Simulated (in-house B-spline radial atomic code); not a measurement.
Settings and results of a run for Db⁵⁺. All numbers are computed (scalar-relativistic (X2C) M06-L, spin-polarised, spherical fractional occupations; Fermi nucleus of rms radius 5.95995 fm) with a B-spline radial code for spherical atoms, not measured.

Command:
```bash
python run_scf.py task.json out
```
Settings (nuclear radius in fm, mass in u):
```
Z                105
configuration    [Rn] 5f14
hamiltonian      x2c
method           m06l
spin_polarised   True
nucleus          fermi
rms_radius       5.95995
atomic_mass      268.12567
speed_of_light   137.035999084
```

Output (hartree, bohr):
```
 radial grid: 70 intervals, B-splines of order 8, outer radius 33.6842 bohr

 iter        energy (Eh)    residual
    1      -39513.273428    4.52e-01
    2      -39513.329535    1.14e-02
    3      -39513.332100    1.26e-02
    4      -39513.332680    6.12e-03
    5      -39513.332747    1.84e-03
    6      -39513.332749    1.32e-03
    7      -39513.332753    6.85e-04
    8      -39513.332756    2.32e-04
    9      -39513.332757    1.16e-04
   10      -39513.332757    4.68e-06
   11      -39513.332757    7.46e-07

 total energy                    -39513.33276
 kinetic                           52906.2503
 electron-nucleus                -106077.1616
 Hartree                           14282.1157
 exchange-correlation               -624.5372

 orbital      occ     eigenvalue          <r>       <r^2>       <1/r>       r_max
 1s up      1.000     -5912.3335    0.0100322 0.000150285     193.672    0.005075
 1s down    1.000     -5912.3335    0.0100322 0.000150285     193.672    0.005075
 2s up      1.000     -1169.4209    0.0451448  0.00249602     47.6401     0.03852
 2s down    1.000     -1169.4209    0.0451448  0.00249602     47.6401     0.03852
 2p up      3.000      -929.2296    0.0441127  0.00241222     29.8427     0.03365
 2p down    3.000      -929.2296    0.0441127  0.00241222     29.8427     0.03365
 3s up      1.000      -309.7071     0.119304   0.0164788     16.2847      0.1113
 3s down    1.000      -309.7071     0.119304   0.0164788     16.2847      0.1113
 3p up      3.000      -244.4381     0.126137   0.0186103       11.67      0.1166
 3p down    3.000      -244.4381     0.126137   0.0186103       11.67      0.1166
 3d up      5.000      -194.0481     0.117223   0.0160609     10.2174     0.09681
 3d down    5.000      -194.0481     0.117223   0.0160609     10.2174     0.09681
 4s up      1.000       -86.7578     0.256781   0.0746279     6.75349       0.247
 4s down    1.000       -86.7578     0.256781   0.0746279     6.75349       0.247
 4p up      3.000       -65.3669     0.280839   0.0897629     5.21097      0.2687
 4p down    3.000       -65.3669     0.280839   0.0897629     5.21097      0.2687
 4d up      5.000       -46.3184      0.29239   0.0983571     4.55937      0.2731
 4d down    5.000       -46.3184      0.29239   0.0983571     4.55937      0.2731
 5s up      1.000       -22.2845     0.519046    0.301224     2.98962      0.4994
 5s down    1.000       -22.2845     0.519046    0.301224     2.98962      0.4994
 5p up      3.000       -15.3597     0.587449    0.387157     2.38185      0.5594
 5p down    3.000       -15.3597     0.587449    0.387157     2.38185      0.5594
 4f up      7.000       -28.5321     0.280833   0.0912602     4.18323      0.2323
 4f down    7.000       -28.5321     0.280833   0.0912602     4.18323      0.2323
 5d up      5.000        -8.7290     0.675053    0.516736     1.98458      0.6228
 5d down    5.000        -8.7290     0.675053    0.516736     1.98458      0.6228
 6s up      1.000        -4.9912      1.11101     1.37633     1.25578       1.028
 6s down    1.000        -4.9912      1.11101     1.37633     1.25578       1.028
 6p up      3.000        -3.2747      1.36158     2.06719    0.954962       1.232
 6p down    3.000        -3.2747      1.36158     2.06719    0.954962       1.232
 5f up      7.000        -2.8215      0.88384    0.923904     1.48148      0.7209
 5f down    7.000        -2.8215      0.88384    0.923904     1.48148      0.7209

 Slater integrals (Eh)
   F0(6p up,6p up)               0.660323
   F2(6p up,6p up)               0.364636
   F0(6p up,6p down)             0.660323
   F2(6p up,6p down)             0.364636
   F0(6p up,5f up)               0.762566
   F2(6p up,5f up)               0.320597
   G2(6p up,5f up)               0.180281
   G4(6p up,5f up)               0.138131
   F0(6p up,5f down)             0.762566
   F2(6p up,5f down)             0.320597
   F0(6p down,6p down)           0.660323
   F2(6p down,6p down)           0.364636
   F0(6p down,5f up)             0.762566
   F2(6p down,5f up)             0.320597
   F0(6p down,5f down)           0.762566
   F2(6p down,5f down)           0.320597
   G2(6p down,5f down)           0.180281
   G4(6p down,5f down)           0.138131
   F0(5f up,5f up)               1.024728
   F2(5f up,5f up)               0.515954
   F4(5f up,5f up)               0.340488
   F6(5f up,5f up)               0.251512
   F0(5f up,5f down)             1.024728
   F2(5f up,5f down)             0.515954
   (list cut)
```

Cost of the run: 0.79 s on 1 thread of Arm Neoverse V1 (shared host).

One-electron X2C: radii and densities carry no picture-change correction, so inner-shell <1/r> comes out high (for 1s by about 2 % at Z = 33, 5 % at 54, 10 % at 75, 30 % at 118) and <r> low.
